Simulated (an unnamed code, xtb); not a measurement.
One start, two levels: Cl2H4OSi2 (intended: SMILES [SiH3]O[SiH](Cl)Cl), positions of O2 and Cl5 exchanged.

```xyz
9

Si     0.4884    -0.9806     0.8942
O      0.7991     0.5829    -2.2964
Si    -0.3968     1.1522    -0.6673
Cl    -2.3251     0.3427    -0.8534
Cl     0.3322     0.7351     0.8415
H      1.3561    -1.4588    -0.1931
H     -0.8308    -1.6269     0.8171
H      1.1078    -1.3619     2.1717
H     -0.5310     2.6156    -0.7143
```
Charge 0, spin multiplicity 1.

With GFN2-xTB (xtb) the first stationary point (minimum) lies 192.3 kcal/mol below the start; it ends as a complex of ClH3Si + ClHOSi (closest contact Si3···Cl5 2.9 Å), SMILES O=[SiH]Cl.[SiH3]Cl; point group C1.

Q: What does PBE0/def2-TZVP, restricted as run in the unnamed code give from the same start?

A: A different structure: the first stationary point (minimum) lies 286.4 kcal/mol below the start; the intended bonds are there; point group Cs.
Distances (Å): Si1–O2 1.648, Si1–H6 1.481, Si1–H7 1.483, Si1–H8 1.483, O2–Si3 1.607, Si3–Cl4 2.040, Si3–Cl5 2.040, Si3–H9 1.468; angles (°): O2–Si1–H6 107.3, O2–Si1–H7 109.6, O2–Si1–H8 109.6, H6–Si1–H7 110.2, H6–Si1–H8 110.2, H7–Si1–H8 109.9, Si1–O2–Si3 149.2, O2–Si3–Cl4 110.2, O2–Si3–Cl5 110.2, O2–Si3–H9 109.8, Cl4–Si3–Cl5 108.5, Cl4–Si3–H9 109.1, Cl5–Si3–H9 109.1.  Bonds are judged by distance (1.2 times the sum of covalent radii, 1.32 for bridging hydrogen, 1.5 where pieces are held stiffly; atoms across a flat four-ring of two O, N, S or halogen bridges, and doubly bridged s-block atoms, are not joined).
